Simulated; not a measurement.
The gradient vanishes at this geometry of C3H5BN (charge +1).

```xyz
10

B      0.6949     0.7478     0.0160
N     -0.8825     0.4987    -0.0751
C     -0.9265    -0.9596     0.0676
C      0.3803    -1.1671     0.1128
C      1.5064    -0.5090     0.2987
H      1.1591     1.7155    -0.4855
H     -1.2688     0.8789    -0.9458
H     -1.3850     0.9475     0.6987
H     -1.7843    -1.5146     0.4069
H      2.5063    -0.6381    -0.0944
```
Charge +1, spin multiplicity 1.

Minimum or saddle, according to PBE0-D3(BJ)/def2-TZVP, restricted?

Minimum. Vibrational wavenumbers (cm⁻¹): 291, 474, 497, 581, 640, 697, 743, 787, 861, 893, 1028, 1050 (the lowest ones). The finite-difference Hessian keeps the D3 coordination weights fixed. Another start of this set ends 3.12 eV lower at this level (B1C=CC=[NH+]1; Cs).
